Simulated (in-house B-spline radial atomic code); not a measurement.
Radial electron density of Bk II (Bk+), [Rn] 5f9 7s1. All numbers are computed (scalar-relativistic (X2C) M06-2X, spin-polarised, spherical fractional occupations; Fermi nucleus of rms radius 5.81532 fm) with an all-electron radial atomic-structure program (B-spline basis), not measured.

Caution: exact exchange at fractional occupations of open shells leaves self-interaction of up to several eV.

One-electron X2C: radii and densities carry no picture-change correction, so inner-shell <1/r> comes out high (for 1s by about 2 % at Z = 33, 5 % at 54, 10 % at 75, 30 % at 118) and <r> low.

Columns: r (bohr), 4πr²n(r) (electrons per bohr), bar.

```
0.000206    8.859 ##
0.000261    11.78 ###
 0.00033    15.48 ####
0.000417    20.14 #####
0.000527    25.99 ######
0.000667    33.35 ########
0.000843    42.37 ##########
 0.00107    53.56 ############
 0.00135    66.51 ###############
 0.00171    81.65 ###################
 0.00216    98.16 ######################
 0.00273    115.4 ##########################
 0.00345    131.8 ##############################
 0.00436    145.4 #################################
 0.00552    153.6 ###################################
 0.00698    154.3 ###################################
 0.00882    147.2 ##################################
  0.0112      135 ###############################
  0.0141    125.1 #############################
  0.0178    126.3 #############################
  0.0226    144.8 #################################
  0.0285    173.1 #######################################
  0.0361    193.1 ############################################
  0.0456    186.1 ##########################################
  0.0577    161.1 #####################################
   0.073    153.2 ###################################
  0.0923      176 ########################################
   0.117    186.2 ##########################################
   0.148      150 ##################################
   0.187    118.6 ###########################
   0.236      132 ##############################
   0.298    132.8 ##############################
   0.377     87.6 ####################
   0.477    52.55 ############
   0.604    46.58 ###########
   0.763    38.89 #########
   0.965    25.97 ######
    1.22    17.23 ####
    1.54    11.11 ###
    1.95    5.662 #
    2.47    2.183 
    3.12   0.8879 
    3.95   0.4181 
    4.99   0.1732 
    6.32  0.04279 
    7.99 0.005704 
    10.1 0.0003715 
    12.8 1.344e-05
```

On this grid the curve has 4 maxima, near 0.00698, 0.0361, 0.117, 0.298 bohr.

The 7s up radial function P(r) = rR(r), positive near the nucleus:

```csv
r (bohr),P
0.000206,0.01466
0.00033,0.01935
0.000527,0.025
0.000843,0.03173
0.00135,0.03931
0.00216,0.04671
0.00345,0.05164
0.00552,0.04972
0.00882,0.03435
0.0178,-0.02268
0.0285,-0.06193
0.0456,-0.04425
0.073,0.05076
0.117,0.0749
0.187,-0.08583
0.298,-0.05203
0.477,0.1736
0.763,-0.0959
1.22,-0.2379
1.95,0.2481
3.12,0.6184
4.99,0.3728
7.99,0.06506
12.8,0.002581
```

Cost: the run behind this took 16 s on one thread (processor not recorded).
